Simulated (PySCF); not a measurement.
Compound: RuCp(CO)2F, C7H5FO2Ru (singlet state).
Structure used (PBE0-D3(BJ)/def2-SVP), in Å, numbered top down from 1:
```xyz
16
C7H5FO2Ru angstrom
Ru    -0.0881   -0.0967   -0.7583
C     -1.2214    0.1081    1.1821
C     -0.1579    1.0758    1.1070
C      1.0755    0.3724    1.0544
C      0.7867   -1.0380    1.0989
C     -0.6221   -1.1776    1.1763
H     -2.2866    0.3208    1.2462
H     -0.2753    2.1585    1.1249
H      2.0667    0.8229    1.0270
H      1.5135   -1.8477    1.0884
H     -1.1631   -2.1223    1.1375
C      1.3713   -0.1420   -1.9174
O      2.3055   -0.1429   -2.5780
C     -0.9255    1.1985   -1.8023
O     -1.4328    2.0442   -2.3830
F     -0.9807   -1.5680   -1.7371
```

Computed, not measured: PBE0-D3(BJ)/def2-SVP geometry optimisation, gas phase, def2 core potentials past Kr (PySCF).

**Question.** Which atoms are bound to Ru1, and at what distances?

**Answer.** 8 atoms: C14 1.862 Å, C12 1.864 Å, F16 1.980 Å, C3 2.204 Å, C4 2.204 Å, C2 2.256 Å, C5 2.258 Å, C6 2.279 Å. The nearest atom not counted as bound is H8, at 2.94 Å (others tie with it).

**Question.** List the angles at Ru1, the widest 15.

**Answer.** 
```csv
angle,degrees,distance of the outer atoms (Å)
C2–Ru1–C12,158.4,4.05
C5–Ru1–C14,157.7,4.04
C4–Ru1–F16,143.4,3.97
C3–Ru1–F16,143.1,3.97
C6–Ru1–C14,134.4,3.82
C6–Ru1–C12,134.4,3.82
C3–Ru1–C12,124.3,3.60
C4–Ru1–C14,123.4,3.58
C5–Ru1–F16,105.8,3.38
C2–Ru1–F16,105.4,3.37
C5–Ru1–C12,101.4,3.20
C2–Ru1–C14,101.1,3.19
C4–Ru1–C12,95.9,3.03
C3–Ru1–C14,95.2,3.01
C14–Ru1–F16,92.1,2.77
```

**Question.** Describe the arrangement about Ru1 in numbers.

**Answer.** Angles from 36.4° to 158.4°. Some of the bound atoms are bonded to each other. The Ru–C distances aren't all alike: 1.862 to 2.279 Å. Differences among atoms that Cs makes equivalent are scatter left by the optimiser.

**Question.** What are the other bond lengths?

**Answer.** C2–C3, C4–C5 1.440 Å; C2–C6, C3–C4, C5–C6 1.419 Å; C12–O13, C14–O15 1.144 Å. (A selection.)

**Question.** Give some angles away from the centre.

**Answer.** Ru1–C2–C3 69.2°, Ru1–C2–C6 72.7°, C3–C2–C6 107.3°, Ru1–C3–C4 71.2°, C2–C6–C5 109.3°, Ru1–C12–O13 176.5°, Ru1–C14–O15 176.0°.

**Question.** What are the rotational constants (commonest isotopes, rigid rotor)?

**Answer.** A = 1252, B = 938.6, C = 795.2 MHz: an asymmetric top.

Point group: Cs (tolerance 0.08 Å). Charge 0, singlet. PBE0-D3(BJ)/def2-SVP frequencies: not computed here.

Run time: the PBE0-D3(BJ)/def2-SVP geometry optimisation behind this (16 atoms in its input) took 6.8 min on one thread of Arm Neoverse V1, with a peak memory of 0.93 GiB. The host was shared with other jobs, which can slow a run.
